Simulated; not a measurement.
Input for the program:
Input:
```yaml
crystal:
  periodic: [false, false, false]
  atoms:
    - {symbol: C, position_ang: [-1.20737674, 0.05679404, -0.23099301]}
    - {symbol: C, position_ang: [0.08149985, 0.01376709, 0.43060907]}
    - {symbol: C, position_ang: [1.30248053, -0.08335099, -0.14521574]}
    - {symbol: H, position_ang: [-1.90844225, -0.68637557, 0.17911264]}
    - {symbol: H, position_ang: [-1.70998107, 0.99470355, 0.05610396]}
    - {symbol: H, position_ang: [-1.14667474, -0.07339176, -1.30958177]}
    - {symbol: H, position_ang: [0.04418095, 0.06742610, 1.52303029]}
    - {symbol: H, position_ang: [1.50139258, 0.26564072, -1.15435202]}
    - {symbol: H, position_ang: [2.15990263, -0.49126387, 0.37928506]}
basis:
  gaussian:
    orbitals: def2-SVP
total_charge: 1
magnetization: {spin_polarized: true, initial_magnetization: 1}
correlation: {method: ccsd_t, diis_vectors: 2}
```

Question: What does this run give for the total energy, SCF-reference <S^2>, MP2 correlation energy, coupled-cluster correlation energy (without the perturbative part), T1 diagnostic?

Answer: 
The total energy is -117.1070 Eh and the SCF-reference <S^2> comes out as 0.759. The MP2 correlation energy is -0.3684 Eh and the coupled-cluster correlation energy (without the perturbative part) comes out as -0.4148 Eh. The T1 diagnostic is 0.018.
